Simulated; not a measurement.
Kinetic energies: the exact non-interacting value of the Kohn-Sham orbitals and orbital-free approximations, as 100 (|E| - |E exact|)/|E exact|, negative where the magnitude is too small. Species: Po+ [Hg] 6p3; F2+ [He] 2s2 2p3; Cs+ [Xe]. Method: non-relativistic Kohn-Sham, LDA (Slater exchange, Perdew-Wang correlation), spin-polarised, spherical densities, point nucleus; computed with a radial shooting solver on a logarithmic mesh with Libxc functionals. Every spin shell is full or empty, so the densities are truly spherical. Functionals are evaluated on that one density, not self-consistently.

functional,Po+,F2+,Cs+
exact (hartree),20664.5,96.8303,7546.60
Thomas-Fermi,-4.53,-8.77,-5.17
von Weizsacker,-65.20,-23.27,-59.76
TF + vW/5,+2.43,+6.58,+2.88
LC94,+0.03,+0.10,+0.04
APBEK,+0.05,+0.18,+0.09
revAPBEK,+0.19,+0.76,+0.26
Perdew 92,-0.66,-0.23,-0.69
Thakkar,-0.79,+0.12,-0.63
Pearson,-0.82,-2.86,-0.92
LKT,+15.61,+42.05,+18.44
PG1,+12.16,+35.40,+14.46
DePristo-Kress,-0.19,-0.56,-0.13

Cost: 3 timed runs behind this took 0.06 to 0.2 s of wall time each, on one thread (processor not recorded).
